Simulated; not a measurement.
Species: the lawrencium ion Lr16+. Configuration: [Hg] 5f7. Calculated with a radial shooting solver on a logarithmic mesh with Libxc functionals: scalar-relativistic Kohn-Sham, LB94 model potential, spin-polarised, spherical densities, finite nucleus; open shells are filled with parallel spins first (spin-orbit coupling, left out, can overturn this in heavy ions); Fermi nuclear charge, rms radius 5.95 fm (estimated from 0.836 A^(1/3) + 0.57 fm).

Normalised radial functions P(r) = r R(r), r in bohr:

r	5p down	5d up
0.001967	0.0266	0.0003
0.002603	0.0407	0.0006
0.003417	0.0611	0.0013
0.004521	0.0918	0.0027
0.005981	0.1356	0.0055
0.007914	0.1958	0.0112
0.01039	0.2707	0.0219
0.01374	0.3598	0.0427
0.01819	0.4441	0.0809
0.02406	0.4881	0.1464
0.03158	0.4403	0.2455
0.04179	0.2431	0.3837
0.05529	-0.1110	0.5294
0.07316	-0.5034	0.6032
0.09603	-0.6652	0.4895
0.1271	-0.3413	0.0963
0.1681	0.4016	-0.4721
0.2224	0.9323	-0.8322
0.2943	0.5501	-0.5560
0.3863	-0.5729	0.3099
0.5111	-1.4823	1.1975
0.6763	-1.4139	1.4217
0.8948	-0.7491	0.9819
1.175	-0.2324	0.4245
1.554	-0.0357	0.1008
2.056	-0.0023	0.0114
2.721	0.0000	0.0005

5p down: eigenvalue -646.78 eV, 3 radial nodes at r = 0.0511, 0.146, 0.340 bohr, <r> = 0.599 bohr, 90 % of the charge inside 0.848 bohr. 5d up: eigenvalue -482.80 eV, 2 radial nodes at r = 0.134, 0.354 bohr, <r> = 0.677 bohr, 90 % of the charge inside 0.972 bohr.

The calculation behind this took 0.33 s of wall time on one thread (processor not recorded).
